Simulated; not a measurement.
Isolated molecules relaxed with PBE0-D4/def2-TZVP; ΔE leaves out vibrations. CCSD(T)/CBS is the MP2 limit (def2-TZVPP, def2-QZVPP) plus CCSD(T) − MP2 in def2-TZVPP, frozen cores. Functionals use def2-TZVPP. Elements past krypton have def2 core potentials. For Sn outer-core shells are correlated without core-valence functions, which leaves a few kJ/mol of doubt a bond. One conformer a species, not always the lowest.

Reaction (redistribution): `C[B](F)[SnH3]` + `C=C[SiH2]O` → `CB(O)F` + `C=C[SiH2][SnH3]`

| level | ΔE (kJ/mol) |
| --- | --- |
| ωB97M-V | -99.4 |
| HF/def2-QZVPP | -97.3 |

Question: What does CCSD(T)/CBS give? (An estimate is asked.)

Answer: The calculation gave: -98.7 kJ/mol. The listed levels differ from it by -0.7, 1.4 kJ/mol.

Largest T1 diagnostic among the species: 0.014.

CCSD(T)/CBS has its own doubt, a few kJ/mol and more with outer-core shells, so smaller differences from it don't rank the levels.

Wall times of runs on species here: PBE0-D4/def2-TZVP vibrational analysis (2 runs), 2.2 to 4 min each. They ran on 2 threads (processor not recorded). Development build of the program.
